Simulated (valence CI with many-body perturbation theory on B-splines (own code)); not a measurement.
# Level structure of Fl⁷³⁺

Method: configuration interaction combined with many-body perturbation theory (CI+MBPT): five valence electrons over a frozen Dirac-Fock core [Kr], radial functions for each j: 7 s, 7 p, 8 d, 6 f, 4 g, 1 h, with the one-electron correlation potential Σ1, the two-electron term Σ2, the three-electron term Σ3, Breit, model QED; selected CI, second order for the rest, scaled by the run's own slope (own B-spline code, finite nucleus).

No measured spectrum was set against this ion. As an estimate, large intervals hold to a few tenths of a per cent, small ones and those within an open d or f shell to about a per cent. Excitations out of the core, of the other parity, are not computed and may begin above about 262 eV (a cautious bound); beyond it only levels of the ground parity were kept, without lifetimes. The start configuration was taken from a lighter ion of the sequence.

Levels 1 to 33 of 33, with energies above the lowest level, (4d3/2^4 4d5/2) J=5/2. "Leading %" is the weight of the configuration and term that name the level; weights of strongly mixed levels are sums over their largest components and can fall short. In the jj column 3d3/2^4 stands for four electrons in 3d with j = 3/2.

```
No.  Configuration  Term     J  E (eV)  Leading %               Leading jj      g
  1            4d5    2D   5/2    0.00         29    4d3/2^4 4d5/2 (100 %)  1.207
  2            4d5    6S   5/2  161.65         27   4d3/2^3 4d5/2^2 (99 %)  1.304
  3            4d5    4G   7/2  169.44         28  4d3/2^3 4d5/2^2 (100 %)  1.167
  4            4d5    2H  11/2  170.82         48  4d3/2^3 4d5/2^2 (100 %)  1.082
  5            4d5    4D   3/2  170.95         36  4d3/2^3 4d5/2^2 (100 %)  1.092
  6            4d5    2G   9/2  174.82         39  4d3/2^3 4d5/2^2 (100 %)  1.121
  7            4d5    2D   5/2  177.83         44   4d3/2^3 4d5/2^2 (99 %)  1.113
  8            4d5    2F   7/2  180.50         39  4d3/2^3 4d5/2^2 (100 %)  1.047
  9            4d5    2S   1/2  181.84         38   4d3/2^3 4d5/2^2 (99 %)  1.660
 10            4d5    2D   3/2  194.76         68   4d3/2^3 4d5/2^2 (99 %)  0.813
 11            4d5    6S   5/2  330.07         41   4d3/2^2 4d5/2^3 (99 %)  1.347
 12            4d5    4D   7/2  336.82         52  4d3/2^2 4d5/2^3 (100 %)  1.205
 13            4d5    4G  11/2  337.44         52  4d3/2^2 4d5/2^3 (100 %)  1.091
 14            4d5    4G   9/2  338.65         66  4d3/2^2 4d5/2^3 (100 %)  1.138
 15            4d5    2I  13/2  341.45        100  4d3/2^2 4d5/2^3 (100 %)  1.063
 16            4d5    4D   1/2  342.09         80  4d3/2^2 4d5/2^3 (100 %)  0.390
 17            4d5    4P   3/2  343.37         54  4d3/2^2 4d5/2^3 (100 %)  1.150
 18            4d5    2F   5/2  343.82         42  4d3/2^2 4d5/2^3 (100 %)  1.016
 19            4d5    2H   9/2  347.98         53  4d3/2^2 4d5/2^3 (100 %)  1.096
 20            4d5    2G   7/2  349.55         61  4d3/2^2 4d5/2^3 (100 %)  0.978
 21            4d5    2D   3/2  350.63         80   4d3/2^2 4d5/2^3 (99 %)  0.864
 22            4d5    4F   5/2  350.80         66  4d3/2^2 4d5/2^3 (100 %)  1.049
 23            4d5    4P   1/2  355.44         52   4d3/2^2 4d5/2^3 (98 %)  1.726
 24            4d5    2G   7/2  355.87         50   4d3/2^2 4d5/2^3 (99 %)  1.022
 25            4d5    2G   9/2  362.04         82  4d3/2^2 4d5/2^3 (100 %)  1.099
 26            4d5    2P   3/2  372.13         74   4d3/2^2 4d5/2^3 (99 %)  1.173
 27            4d5    2D   5/2  375.87         83   4d3/2^2 4d5/2^3 (99 %)  1.171
 28            4d5    4P   5/2  507.17         31     4d3/2 4d5/2^4 (99 %)  1.272
 29            4d5    2F   7/2  514.35         28    4d3/2 4d5/2^4 (100 %)  1.173
 30            4d5    2H  11/2  515.76         51    4d3/2 4d5/2^4 (100 %)  1.073
 31            4d5    4D   3/2  516.10         34    4d3/2 4d5/2^4 (100 %)  1.043
 32            4d5    2G   9/2  520.10         45    4d3/2 4d5/2^4 (100 %)  1.115
 33            4d5    2D   5/2  523.32         51     4d3/2 4d5/2^4 (99 %)  1.107
```

The ionisation energy to 4d4 3P_0 of the next ion comes out as 5606 eV. All 33 levels together are meant to be complete up to 261.85 eV.

Timing: the run behind this took 2.5 min (wall time) on one thread of Intel Xeon at 2.3 GHz. The host was shared with other jobs.
